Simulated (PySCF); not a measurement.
This PySCF input asks for the NMR shieldings of SMILES CO[C@@H]([O][GeH3])C(C)=O, C$_{4}$H$_{10}$GeO$_{3}$; the geometry comes from GFN2-xTB.

```python
import basis_set_exchange as bse
import numpy as np
from pyscf import gto, dft
from pyscf.prop import nmr

atoms = """
C    -0.641820    2.236843   -0.966735
O     0.171568    1.080971   -0.981655
C    -0.010300    0.252406    0.142387
O    -1.283622   -0.224005    0.255136
Ge   -1.923860   -1.655023   -0.609073
C     1.024368   -0.864542   -0.051161
C     2.451690   -0.440601    0.036986
O     0.652837   -1.982342   -0.295011
H    -0.430788    2.764635   -1.893957
H    -0.393080    2.871377   -0.108243
H    -1.700762    1.970325   -0.922121
H     0.219674    0.822969    1.065050
H    -1.404045   -1.746145   -2.008688
H    -1.758105   -2.896951    0.207830
H    -3.365086   -1.218267   -0.598427
H     3.111003   -1.259211   -0.238813
H     2.673327   -0.115466    1.051869
H     2.598242    0.409345   -0.626548
"""
names = dict.fromkeys(["C", "O", "Ge", "H"], "pcSseg-1")
basis = {el: gto.basis.parse(bse.get_basis(n, elements=[el], fmt="nwchem")) for el, n in names.items()}
mol = gto.M(atom=atoms, basis=basis, charge=0, verbose=0)
mf = dft.RKS(mol, xc="PBE0")
mf.grids.level = 2
mf.grids.alignment = dft.numint.BLKSIZE   # the property module wants whole blocks of grid points
mf.conv_tol = 1e-9
mf.kernel()

calc = nmr.RKS(mf)   # GIAO
C = mf.mo_coeff
Co = C[:, mf.mo_occ > 0]
resp = mf.gen_response(singlet=True, hermi=2)
def vind(x):   # induced exchange potential for any number of trial vectors
    d = np.einsum("pi,xij,qj->xpq", C, 2 * x.reshape(-1, C.shape[1], Co.shape[1]), Co, optimize=True)
    return np.einsum("xpq,pi,qj->xij", resp(d - d.transpose(0, 2, 1)), C, Co, optimize=True).ravel()
mo1, _ = nmr.rhf.solve_mo1(calc, with_cphf=vind)
sigma = calc.kernel(mo1)
for i, s in enumerate(sigma):   # ppm
    w = np.linalg.eigvalsh((s + s.T) / 2)
    print("%2d %-2s iso %8.1f  s11 %8.1f  s22 %8.1f  s33 %8.1f" % (i, mol.atom_pure_symbol(i), w.mean(), *w))
```

Problem. Give the expected output.

Solution. 
```
 0 C  iso    129.4  s11     95.4  s22    110.6  s33    182.2
 1 O  iso    259.4  s11    177.9  s22    271.4  s33    329.0
 2 C  iso     87.5  s11     63.6  s22     96.4  s33    102.6
 3 O  iso    301.2  s11    257.9  s22    299.1  s33    346.5
 4 Ge iso   1413.8  s11   1282.9  s22   1344.2  s33   1614.3
 5 C  iso    -28.1  s11   -110.8  s22    -68.1  s33     94.4
 6 C  iso    159.5  s11    138.5  s22    148.4  s33    191.5
 7 O  iso   -278.4  s11   -797.7  s22   -394.3  s33    356.8
 8 H  iso     27.9  s11     24.1  s22     25.4  s33     34.3
 9 H  iso     28.5  s11     24.4  s22     26.3  s33     34.9
10 H  iso     27.6  s11     22.4  s22     27.4  s33     33.0
11 H  iso     26.7  s11     21.4  s22     26.9  s33     31.9
12 H  iso     26.7  s11     20.5  s22     23.2  s33     36.2
13 H  iso     26.3  s11     19.5  s22     22.0  s33     37.3
14 H  iso     27.0  s11     19.5  s22     23.1  s33     38.3
15 H  iso     29.7  s11     25.9  s22     27.9  s33     35.2
16 H  iso     29.7  s11     26.2  s22     28.6  s33     34.3
17 H  iso     28.7  s11     24.2  s22     30.4  s33     31.6
```

These numbers come from an equivalent density-fitted implementation of the same equations, which agrees with the script to about 0.01 ppm for H and up to a few tenths of a ppm for heavy atoms, so last digits may differ.

Relativistic effects, spin–orbit coupling among them, are left out; they matter for Ge and for the light atoms bonded to it.

Size and cost of the density-fitted run: 210 basis functions, 71 s wall time on 1 thread of an Arm Neoverse N1, shared host; peak memory 0.92 GiB.
